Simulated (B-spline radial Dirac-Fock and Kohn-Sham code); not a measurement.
**X-ray lines that fill the L2 vacancy in Bk⁴⁺**

System: the Bk⁴⁺ ion, [Rn] 5f7, inside a Watson sphere of charge -4 and radius 2.2 Å (a model of the Madelung potential; inside it an electron's potential energy is raised by 26.2 eV).

The run's input, task.json:

```json
{"items": [{
  "Z": 97,
  "q": 4,
  "cfg": [[1, 0, 2], [2, 0, 2], [2, 1, 6], [3, 0, 2], [3, 1, 6], [3, 2, 10], [4, 0, 2], [4, 1, 6], [4, 2, 10], [4, 3, 14], [5, 0, 2], [5, 1, 6], [5, 2, 10], [5, 3, 7], [6, 0, 2], [6, 1, 6]],
  "A": 247,
  "rrms": 5.8153,
  "watson": [-4, 2.2],
  "do": ["binding", "quiet", "decay"],
  "holes": ["K", "L1", "L2", "L3", "M1", "M2", "M3", "M4", "M5", "N1", "N2", "N3", "N4", "N5", "N6", "N7"]
}]}
```

Run with: `python xray_run.py task.json out`

Model: independent-particle rates on relativistic LDA orbitals of the hole state (multipoles up to L = 3, Coulomb Auger matrix elements, transition energies from Dirac-Fock). Program: a radial atomic solver.

```
 line  multipole  energy (eV)  width (meV)  share (%)
L2-M1         E1      17815.8          117       2.11
L2-M3         E2      19384.7         6.60      0.119
L2-M4         E1      20014.7         4150       75.2
L2-N1         E1      22614.9         32.6      0.590
L2-N3         E2      23115.5         2.07     0.0375
L2-N4         E1      23410.5          978       17.7
L2-N6         E2      23857.4         7.05      0.128
L2-O1         E1      23965.4         8.91      0.161
L2-O4         E1      24237.0          210       3.80
L2-P1         E1      24317.9         1.94     0.0351
```

The listed lines hold 99.9 % of the radiative rate. The radiative width is 5.52 eV in the length form and 5.66 eV in the velocity form; the two differ because the transition energies are not eigenvalue differences of the potential that gave the orbitals.

Values without a named source are computed, but for edge energies of neutral atoms, which are taken from tables.
